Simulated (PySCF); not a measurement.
Be, charge +1, doublet.

PySCF was given this input:
```python
from pyscf import gto, scf, dft, solvent

mol = gto.Mole()
mol.atom = '''
    Be    0.000000    0.000000    0.000000
'''
mol.basis = 'def2-svp'
mol.charge = 1
mol.spin = 1
mol.verbose = 3
mol.build()

mf = dft.UKS(mol)
mf.xc = 'b3lyp'
mf = mf.PCM()
mf.with_solvent.method = 'IEF-PCM'
mf.with_solvent.eps = 4.7113
mf.with_solvent.lebedev_order = 11
mf.kernel()
mf.analyze()
```

**Question.** Give the HOMO energy at the level PySCF with B3LYP/def2-SVP, IEF-PCM(chloroform).

**Answer.** -8.98 eV

**Question.** Predict the <S^2> from B3LYP/def2-SVP, IEF-PCM(chloroform).

**Answer.** 0.750

**Question.** Predict the total energy from B3LYP/def2-SVP, IEF-PCM(chloroform).

**Answer.** -14.4388 Eh

**Question.** What number of basis functions does B3LYP/def2-SVP, IEF-PCM(chloroform) give?

**Answer.** 9

These values belong to the state on which the SCF converged, which isn't shown to be the lowest.
